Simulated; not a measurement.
Results of a calculation; reference values are marked as such.
All-electron atom: Np in [Rn] 5f4 6d1 7s2. Level of theory: non-relativistic Kohn-Sham, revPBE, spin-polarised, spherical densities, point nucleus; open shells are filled with parallel spins first (spin-orbit coupling, left out, can overturn this in heavy ions); relativity is left out, which matters for an element this heavy (a radial shooting solver on a logarithmic mesh with Libxc functionals).

Local quantities along the radius. ELF = 1/(1 + alpha^2) is the electron localisation function; alpha = (tau - tau_W)/tau_unif compares the Pauli kinetic energy density with that of the uniform gas (summed over spins); 4 pi r^2 rho is in e/bohr; r v_xc is r times the local exchange-correlation potential of spin up (hartree bohr); s = |grad rho|/(2 (3 pi^2)^(1/3) rho^(4/3)) is the reduced gradient.

r (bohr),ELF,alpha,4 pi r^2 rho,r v_xc,s
0.001216,0.999,0.02732,8.608,-0.1293,0.3884
0.001688,0.999,0.03075,15.19,-0.1619,0.3997
0.002325,0.999,0.03609,25.60,-0.2029,0.4153
0.003227,0.998,0.04530,41.74,-0.2552,0.4382
0.00448,0.996,0.06212,63.80,-0.3175,0.4711
0.006169,0.991,0.09496,88.76,-0.3850,0.5168
0.008564,0.972,0.1712,111.1,-0.4534,0.5813
0.01189,0.881,0.3676,120.8,-0.5083,0.6550
0.0165,0.578,0.8540,115.8,-0.5393,0.6718
0.02273,0.338,1.400,113.1,-0.5662,0.4939
0.03155,0.474,1.052,135.6,-0.6924,0.2779
0.0438,0.698,0.6574,169.1,-0.8618,0.3133
0.0608,0.593,0.8287,165.5,-0.9349,0.4244
0.08372,0.385,1.264,148.2,-0.9629,0.3189
0.1162,0.609,0.8006,166.9,-1.179,0.2393
0.1613,0.581,0.8499,144.7,-1.244,0.4149
0.224,0.346,1.375,110.6,-1.216,0.2343
0.3084,0.701,0.6523,125.2,-1.514,0.2524
0.4282,0.514,0.9724,72.52,-1.364,0.5734
0.5944,0.354,1.351,39.75,-1.241,0.2850
0.8186,0.697,0.6592,34.66,-1.440,0.4250
1.136,0.350,1.362,16.36,-1.236,0.6236
1.577,0.523,0.9552,9.605,-1.219,0.5064
2.19,0.568,0.8720,4.700,-1.090,0.8949
3.016,0.155,2.336,1.501,-0.7939,1.192
4.186,0.376,1.289,0.7475,-0.7839,0.9136
5.811,0.860,0.4036,0.3368,-0.6589,1.706
8.067,0.870,0.3864,0.06421,-0.4634,3.942
11.11,0.592,0.8300,0.004818,-0.3088,11.99

On this mesh the ELF has minima near r = 0.023, 0.084, 0.22, 0.50, 1.3, 3.0 bohr, which separate the shells, and maxima near 0.044 (0.70), 0.14 (0.67), 0.36 (0.70), 0.82 (0.70), 1.9 (0.64), 6.8 (0.89).

Self-consistent cycle (total energy in hartree, residual of the potential): 1: -26335.48782, 5e+00; 2: -26335.82311, 3e+00; 3: -26335.98197, 4e-01; 4: -26335.98529, 6e-02; 5: -26335.98547, 6e-03; 6: -26335.98548, 7e-04; 7: -26335.98548, 2e-04; 8: -26335.98548, 9e-05; 9: -26335.98548, 3e-05; 10: -26335.98548, 1e-05; 11: -26335.98548, 5e-07; 12: -26335.98548, 7e-08; 13: -26335.98548, 3e-08; 14: -26335.98548, 1e-08.

The run behind this took 0.38 s (wall time) on one thread of Arm Neoverse N1. The host was shared, so the time is rough.
